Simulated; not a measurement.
Question: The mean radii <r> (bohr) of the occupied orbitals of an atom or ion are listed with their occupations. Calculated with a radial shooting solver on a logarithmic mesh with Libxc functionals: scalar-relativistic Kohn-Sham, LB94 model potential, spin-polarised, spherical densities, finite nucleus; Fermi nuclear charge, rms radius of each element as measured or else 0.836 A^(1/3) + 0.57 fm.

orbital  occ.      <r>
1s          2  0.01299
2s          2  0.05451
2p          6  0.05123
3s          2   0.1407
3p          6   0.1456
3d         10   0.1326
4s          2   0.3039
4p          6   0.3284
4d         10   0.3396
4f         14   0.3315
5s          2   0.6175
5p          6   0.6912
5d         10   0.7828
6s          2    1.173

Name the element and its charge. Open shells, if any, are filled with parallel spins first.

Answer: Z = 95, americium, charge +15: Am15+ in [Hg]. The 1s radius gives Z: for a bare nucleus <r> = (2 gamma + 1)/(2Z) with gamma = sqrt(1 - (Z/c)^2), 0.01285 bohr for Z = 95, and screening makes it slightly larger (0.01299 here). The occupations add up to 80, and the charge is Z minus that.

Time and hardware: the calculation behind this took 0.35 s (wall time) on one thread (processor not recorded).
